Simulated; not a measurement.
Reactions of `[CH3][GeH]([CH3])[CH3]`.

Gas-phase electronic energies from the program, PBE0-D4/def2-TZVP geometries. CCSD(T)/CBS is the MP2 limit (def2-TZVPP, def2-QZVPP) plus CCSD(T) − MP2 in def2-TZVPP, frozen cores. This one scheme is used for every species, atoms too. Functionals use def2-TZVPP. No spin–orbit coupling; open shells (•) take unrestricted orbitals. Spin–orbit coupling would lower the free atoms: a little for F. Bonds to Br, Ge, Ti are less sure, by a few kJ/mol each and by 10 to 20 or more in all where they break to atoms, as the def2 sets lack core-valence functions. Scalar relativity is left out up to krypton. One conformer a species, not always the lowest.

| reaction | B2PLYP (kcal/mol) |
| --- | --- |
| `[CH3][GeH]([CH3])[CH3]` + `F[C](F)F`• → `[CH2][GeH]([CH3])[CH3]`• + trifluoromethane | -2.9 |
| `[CH3][GeH]([CH3])[CH3]` + `[F][Ti]([F])([Cl])[Cl]` → `[CH3][GeH]([CH3])[Cl]` + `[CH3][Ti]([F])([F])[Cl]` | 16.3 |
| `[CH3][GeH]([CH3])[CH3]` + `O[Si]Br` → `CO[Si]Br` + `[CH3][GeH2][CH3]` | 18.5 |
| `[CH3][GeH]([CH3])[CH3]` + `BO[SiH]([SiH3])Cl` → `[BH2][GeH]([CH3])[CH3]` + `CO[SiH]([SiH3])Cl` | 56.6 |
| `[CH3][GeH]([CH3])[CH3]` + `O[SiH](Br)O[SiH3]` → `CO[SiH](Br)O[SiH3]` + `[CH3][GeH2][CH3]` | 19.8 |
| `[CH3][GeH]([CH3])[CH3]` + F• → `[CH2][GeH]([CH3])[CH3]`• + H–F | -30.5 |
| `[CH3][GeH]([CH3])[CH3]` + `N#[C][Ge]([F])([F])[C]#N` → `[CH3][Ge]([CH3])([CH3])[C]#N` + `N#[C][GeH]([F])[F]` | -13.5 |
| `[CH3][GeH]([CH3])[CH3]` + `[CH3]`• → `[CH2][GeH]([CH3])[CH3]`• + CH₄ | -3.1 |
| `[CH3][GeH]([CH3])[CH3]` + `[SiH3]CS` → `[CH3][GeH]([CH3])[SiH3]` + `CCS` | 1.8 |
| `[CH3][GeH]([CH3])[CH3]` + `[SiH3]`• → `[CH2][GeH]([CH3])[CH3]`• + SiH₄ | 12.7 |

Problem. Give the CCSD(T)/CBS values in the same order. (Best estimate.)

Solution. The program gave: -4.4, 13.5, 19.8, 55.9, 20.9, -32.4, -13.9, -2.8, 1.9, 12.8 kcal/mol.

Largest T1 diagnostic: 0.024, for `[F][Ti]([F])([Cl])[Cl]`.

Wall times of runs on species here (2 to 15 atoms): PBE0-D4/def2-TZVPP single point (26 runs), 0.15 to 23 s each on 2 to 4 threads, plus one NVIDIA H100 GPU for 3 of the runs; PBE0-D4/def2-TZVP vibrational analysis (21 runs), 1.2 s to 6 min each on 2 to 4 threads, plus one NVIDIA H100 GPU for 2 of the runs. They ran on various AMD EPYC, Arm Neoverse and Intel Xeon processors (where recorded). Some hosts and some GPUs were shared, so the times are rough. The program was a development build.
